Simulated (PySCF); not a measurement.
Deuteron quadrupole couplings in [closo-1-(CCH)B5H4]2-

Species: [closo-1-(CCH)B5H4]2-, C2H5B5 (charge -2).
Geometry (PBE0-D3(BJ)/def2-SVP, Å), atoms numbered from 1 in this order:
```xyz
12
C2H5B5 angstrom
B     -0.3415    0.2027    1.2605
B      0.1863   -1.2779    0.3354
B      0.3196    0.2844   -0.2885
B     -1.2551   -1.2062    1.1943
B     -1.2525   -0.3117   -0.2320
H     -0.1768    0.9970    2.1869
H      0.9725   -2.2116    0.1737
C      1.2328    1.1491   -1.1434
C      1.9755    1.8529   -1.8398
H      2.6191    2.4645   -2.4420
H     -1.9972   -1.8969    1.8820
H     -2.1671   -0.1290   -1.0360
```

Level: PBE0/pcSseg-1 (PySCF, non-relativistic); Q(2H) = 0.00286 b; rigid geometry, the same for H and D, with no vibrational averaging.

Problem. Rank these positions by the coupling χzz of a deuteron there, largest first.
A. H11 (hydrogen on boron)
B. H10 (hydrogen on carbon)
C. H6 (hydrogen on boron)

Solution. B (251 kHz), A (146 kHz), C (140 kHz).

Problem. Tabulate Vzz, the asymmetry η and χzz = 234.96 MHz × Q × Vzz for every hydrogen position.

Solution. 
| atom | bonded to | bond length (Å) | Vzz (au) | η | χzz (kHz) |
| --- | --- | --- | --- | --- | --- |
| H6 | B1 | 1.231 | 0.2091 | 0.12 | 140 |
| H7 | B2 | 1.231 | 0.2090 | 0.12 | 140 |
| H10 | C9 | 1.073 | 0.3730 | 0.00 | 251 |
| H11 | B4 | 1.225 | 0.2178 | 0.00 | 146 |
| H12 | B5 | 1.231 | 0.2091 | 0.12 | 141 |

Problem. Average by the element that carries the hydrogen.

Solution. on B: 142 kHz over 4 positions, mean bond length 1.230 Å; on C: 251 kHz over 1 position, mean bond length 1.073 Å.

Whether so highly charged an anion holds all its electrons in the gas phase wasn't checked; a finite basis holds them in any case. The ion is multiply charged and computed without counter-ions or solvent. The pcSseg-1 basis has no diffuse functions, a weakness for an anion. The HOMO energy is positive at this level (+3.84 eV), so the outermost electrons may be held by the finite basis alone. A larger basis could move these couplings by a tenth or more.

Time and hardware: a run of the PBE0/pcSseg-1 NMR shielding calculation behind this (12 atoms in its input) needed 32 s (wall time) on one thread of Arm Neoverse N1, with a peak memory of 0.69 GiB. The host was shared with other jobs, which can slow a run.
